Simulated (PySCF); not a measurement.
## Property card for `C=CC/C=C/[O][GeH3]`

C5H10GeO.
Z-matrix (Å and degrees, PBE0-D3(BJ)/def2-SVP geometry), rows numbered from 1:
```
C 
C   1  1.3335
C   2  1.4968  1  125.55
C   3  1.5047  2  114.37  1   119.60
C   4  1.3403  3  124.09  2   -20.67
O   5  1.3440  4  127.49  3  -179.18
Ge  6  1.8013  5  123.57  4    -0.47
H   1  1.0934  2  121.51  3   179.39
H   1  1.0951  2  121.40  3    -0.47
H   2  1.0977  1  119.00  3   179.46
H   3  1.1057  2  108.48  1  -119.45
H   3  1.1056  2  109.51  1    -4.88
H   4  1.0969  3  116.28  2   160.58
H   5  1.0970  4  120.72  3     0.69
H   7  1.5382  6  108.84  5   -60.18
H   7  1.5306  6  102.79  5  -179.54
H   7  1.5383  6  108.96  5    61.11
```

PBE0-D3(BJ)/def2-SVP geometry optimisation, gas phase (PySCF):

| Property | Result |
| --- | --- |
| Point group | C1 |
| Rotational constants A, B, C | 7.131, 0.561, 0.533 GHz |

CAM-B3LYP/def2-SVPD ground state, ΔSCF and vertical TDDFT (core frozen in the response) (PySCF):

| Item | Value |
| --- | --- |
| Dipole moment | 1.51 D |
| HOMO energy | -7.69 eV |
| LUMO energy | 0.74 eV |
| HOMO–LUMO gap | 8.43 eV |
| Lowest singlet excitation | 5.66 eV (219 nm, f = 0.000) |
| Strongest line among the 10 lowest singlet transitions | S10 at 7.47 eV (166 nm, f = 0.376) |
| Lowest triplet excitation (Tamm–Dancoff) | 4.21 eV |
| Static isotropic polarisability | 96.7 au |
| Vertical ionisation energy | 8.36 eV |
| Electronic spatial extent ⟨r²⟩ about the centre of nuclear charge | 1961 bohr² |

PBE/pcSseg-1 ground state and GIAO shieldings, non-relativistic (PySCF):

| Property | Result |
| --- | --- |
| 13C chemical shifts (computed TMS as zero) by class | 155.8 (C5), 144.6 (C2), 121.8 (C1), 104.4 (C4), 38.5 (C3) ppm |
| 1H chemical shifts (computed TMS as zero) by class | 6.58 (H14), 6.00 (H10), 5.29 (H9), 5.25 (H8), 5.17 (H15/H16/H17), 4.46 (H13), 2.89 (H11/H12) ppm |
| Isotropic shieldings of nuclei other than C and H, by class | 211 (O6), 1371 (Ge7) ppm |

From B3LYP/pcJ-1 Ge:pcSseg-1 indirect spin-spin coupling, non-relativistic, gas phase; spin–dipole term left out (PySCF):

| Quantity | Value |
| --- | --- |
| Largest of the computed one-bond spin–spin couplings (means over like bonds) | 13C–1H +189.3 (C5–H14), 13C–1H +168.2 (C1–H8), 13C–1H +164.1 (C1–H9), 13C–1H +159.6 (C2–H10), 13C–1H +156.0 (C4–H13), 13C–1H +132.6 (C3–H11 and 1 like it), 13C–13C +88.5 (C4–C5), 13C–13C +76.5 (C1–C2) Hz |

Monoisotopic mass from the formula: 159.9943 u.

The vertical singlet–triplet gap S1 − T1 is 1.45 eV (TDDFT singlet less Tamm–Dancoff triplet). The principal polarisabilities are 77.7, 88.7 and 123.8 au; their mean is the isotropic value. The largest Löwdin shares of the HOMO are 0.33 on C4, 0.23 on C5, 0.22 on O6 and 0.07 on C3. S1 lies 2.77 eV below the HOMO–LUMO gap; its leading configuration is HOMO→LUMO, weight 0.49, beside HOMO→LUMO+1, weight 0.43. The rotational constants make it an asymmetric top with κ = (2B − A − C)/(A − C) = -0.99, nearer the prolate limit (−1). A dipole of 1.51 D is allowed in C1, and pure rotational transitions are dipole-allowed. The ΔSCF ionisation energy exceeds −ε(HOMO) by 0.67 eV with CAM-B3LYP. The polarisability is 14.33 Å³ as a volume (1 au = 0.148185 Å³), or 1.21 au for each of the 80 electrons.

One conformer (not necessarily the lowest) at the PBE0-D3(BJ)/def2-SVP geometry, without solvent or vibrations. The calculation is non-relativistic and has no spin–orbit coupling, an omission that weighs most on germanium. Atoms bound to Ge lack the heavy atom's spin–orbit term in their shielding, so their NMR values are less reliable. NMR classes are plain means over equivalent atoms (diastereotopic ones count apart unless rotation or inversion swaps them), as if these changed places fast; in this geometry the members of some classes differ.

For the NMR shielding job (PBE/pcSseg-1), the run took 41 s of wall time on one thread of an Arm Neoverse V1, no GPU, shared host, and the process peaked at 0.99 GiB of memory.
